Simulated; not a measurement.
Calculated with an electronic-structure code (gas phase, PBE0-D4/def2-TZVP geometries, no zero-point term in ΔE). CCSD(T)/CBS is the MP2 limit (def2-TZVPP, def2-QZVPP) plus CCSD(T) − MP2 in def2-TZVPP, frozen cores. This one scheme is used for every species. Functionals use def2-TZVPP. B3LYP here is the variant with VWN-RPA as its local correlation; programs differ in this. For Se outer-core shells are correlated without core-valence functions, which leaves a few kJ/mol of doubt a bond. Scalar relativity is left out up to krypton. Each species was taken in one conformer, which may not be the lowest.

`C[SiH]([SiH3])[SeH]` + NH₃ → `C[SiH](N)[SeH]` + SiH₄  (cleavage of the Si–Si bond)

```tsv
level	ΔE (eV)
B3LYP-D4	-0.55
ωB97M-V	-0.62
B2PLYP	-0.61
B3LYP	-0.59
```

Question: What does CCSD(T)/CBS give? (Estimate.)

Answer: The calculation gave: -0.55 eV. The listed levels differ from it by 0.00, -0.07, -0.06, -0.04 eV.

Largest T1 diagnostic among the species: 0.011.

In def2-TZVPP, CCSD(T) changes the Hartree–Fock value by +0.20 eV (the triples alone add +0.03 eV) and MP2 changes it by +0.14 eV. From PBE to PBE0 (25 % exact exchange), in def2-TZVPP and without D4, ΔE moves by −0.06 eV. The D4 term adds +0.04 eV with B3LYP and +0.03 eV with PBE0; it sums over pairs of atoms, weighted by their polarisabilities, and B3LYP, whose exchange is more repulsive, gets the larger term.

CCSD(T)/CBS has its own doubt, a few kJ/mol and more with outer-core shells, so smaller differences from it don't rank the levels.

Wall-clock times of runs on species here (4 to 12 atoms): B97M-V/def2-TZVPP single point (2 runs), 1.2 to 2 s each on 2 threads; CCSD(T)/def2-TZVPP single point (4 runs), 1 s to 5.2 min each on 2 to 4 threads. They ran on various AMD EPYC and Arm Neoverse processors (where recorded). Some hosts were shared with other jobs. The program was a development build.
